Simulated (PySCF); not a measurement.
Cartesian coordinates in Å; atom numbers follow the order of the lines, from 1:
```xyz
13

Ge   -0.1682   -0.0411   -0.1422
O    -0.2612   -0.0341    1.5946
C    -1.4988    0.0387    2.2662
H    -2.0310    0.9802    2.0458
H    -1.2918    0.0002    3.3453
H    -2.1590   -0.8075    2.0082
O     1.5266   -0.0599   -0.5349
C     1.9488   -0.0233   -1.8798
H     1.5778   -0.8924   -2.4506
H     3.0475   -0.0495   -1.8822
H     1.6191    0.8993   -2.3881
Cl   -1.1216    1.6857   -0.9827
Cl   -1.1576   -1.7484   -0.9774
```

Geometry: PBE0-D3(BJ)/def2-SVP; GIAO shifts from PySCF 2.14, gas phase, non-relativistic, averaged over equivalent atoms.

At PBE/pcSseg-1 (pcSseg-2 on Ge) (209 basis functions, 2.5 min wall time (110 s CPU) on 1 thread of an Intel Xeon, shared host):
```tsv
atoms	δ (ppm)
O2/O7	98.9
C3/C8	55.0
H4/H5/H6/H9/H10/H11	3.86
Cl12/Cl13	108.4
```

References, each an isolated molecule treated in the same way: $^{17}$O (σ = 334.63 ppm) against H2O; $^{13}$C (σ = 180.03 ppm), $^{1}$H (σ = 31.20 ppm) against TMS; HCl for $^{35}$Cl (σ = 933.68 ppm).

**Question.** What do these become at PBE0/pcSseg-1 (pcSseg-2 on Ge)?

**Answer.** 
| atoms | δ at PBE0/pcSseg-1 (pcSseg-2 on Ge) | change |
| --- | --- | --- |
| O2/O7 | 72.4 | -26.5 |
| C3/C8 | 53.3 | -1.7 |
| H4/H5/H6/H9/H10/H11 | 3.74 | -0.12 |
| Cl12/Cl13 | 72.8 | -35.6 |

Scale: $^{17}$O (σ = 334.56 ppm) vs H2O; $^{13}$C (σ = 184.41 ppm), $^{1}$H (σ = 31.27 ppm) against TMS; $^{35}$Cl (σ = 943.27 ppm) vs HCl (reference shieldings calculated alike).

The largest change is at Cl12/Cl13 (chlorine bonded to Ge). Cost: 209 basis functions, 2.4 min wall time (110 s CPU) on 1 thread of an Intel Xeon, shared host.

Relativistic effects, spin–orbit coupling among them, are left out; they matter for Ge and for the light atoms bonded to it. Experimental scales use liquid or dissolved standards, which lie at an offset from isolated H2O (liquid H2O: subtract about 36 ppm).
